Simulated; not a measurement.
`N=[C](F)[Zn][F]` + HCl → `[F][Zn][Cl]` + `N=CF`  (ligand exchange at a Zn–C bond)

Gas-phase electronic energies from the program, PBE0-D4/def2-TZVP geometries. CCSD(T)/CBS is the MP2 limit (def2-TZVPP, def2-QZVPP) plus CCSD(T) − MP2 in def2-TZVPP, frozen cores. This one scheme is used for every species. Functionals use def2-TZVPP. Scalar relativity is left out up to krypton. One conformer a species, not always the lowest.

```csv
level,ΔE (kJ/mol)
revPBE-D4,-110.2
BLYP-D4,-110.3
B97M-V,-128.1
BHLYP-D4,-141.8
PBE-QIDH,-136.0
CCSD(T)/def2-TZVPP,-127.1
HF/CBS(def2),-173.0
MP2/CBS(def2),-136.8
```

Q: What does CCSD(T)/CBS give? (An estimate is asked.)

A: Computed: -136.0 kJ/mol. The listed levels differ from it by 25.8, 25.7, 7.9, -5.8, 0.0, 8.9, -37.0, -0.8 kJ/mol.

Largest T1 diagnostic among the species: 0.017.

Leaving LDA and LC-ωPBE aside and taking each functional with its dispersion term where it has one, the values spread over 31.6 kJ/mol, from BHLYP-D4 to revPBE-D4. LDA lies +5.6 kJ/mol from PBE without D4. From PBE to PBE0 (25 % exact exchange), in def2-TZVPP and without D4, ΔE moves by −16.1 kJ/mol. In def2-TZVPP, CCSD(T) changes the Hartree–Fock value by +41.4 kJ/mol (the triples alone add +5.9 kJ/mol) and MP2 by +40.6 kJ/mol.

CCSD(T)/CBS has its own doubt, a few kJ/mol, so smaller differences from it don't rank the levels.

Wall times of runs on species here (2 to 6 atoms): BLYP-D4/def2-TZVPP single point (4 runs), 0.2 to 1.6 s each on 2 to 4 threads; CCSD(T)/def2-QZVPP single point (2 runs), 0.95 s to 5.7 min each on 2 threads. They ran on Arm Neoverse V1 or Arm Neoverse V2 (where recorded). Some hosts were shared, and the program was a development build.
